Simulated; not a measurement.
Reactions of C2H8O2Si (`C[SiH2]OCO`).

Program: an electronic-structure code. Geometries: PBE0-D4/def2-TZVP. ΔE: electronic, gas phase. CBS: MP2 limit from def2 TZ/QZ plus the TZ coupled-cluster correction, frozen cores. This one scheme is used for every species. One conformer a species, not always the lowest.

Question: Order these by ΔE at CCSD(T)/CBS, lowest first. (An estimate is asked.)
A. `C[SiH2]OCO` + `CC1C=N1` → `C[SiH2]C1C=N1` + `COCO`
B. `C[SiH2]OCO` + `COB(N)F` → `C[SiH2]OB(N)F` + `COCO`
C. `C[SiH2]OCO` + `[CH3][AlH][NH]C[SiH3]` → `[CH3][AlH][NH][SiH2]C` + `OCOC[SiH3]`

Answer: B (-20.7 kJ/mol), C (+40.9 kJ/mol), A (+152.7 kJ/mol).

Largest T1 diagnostic: 0.012, for `OCOC[SiH3]`.

Wall-clock times of runs on species here: PBE0-D4/def2-TZVP vibrational analysis (4 runs), 97 s to 2.6 min each. They ran on 2 to 4 threads of Arm Neoverse V1 or Intel Xeon 6975P-C (where recorded). Some shared hosts; development build.
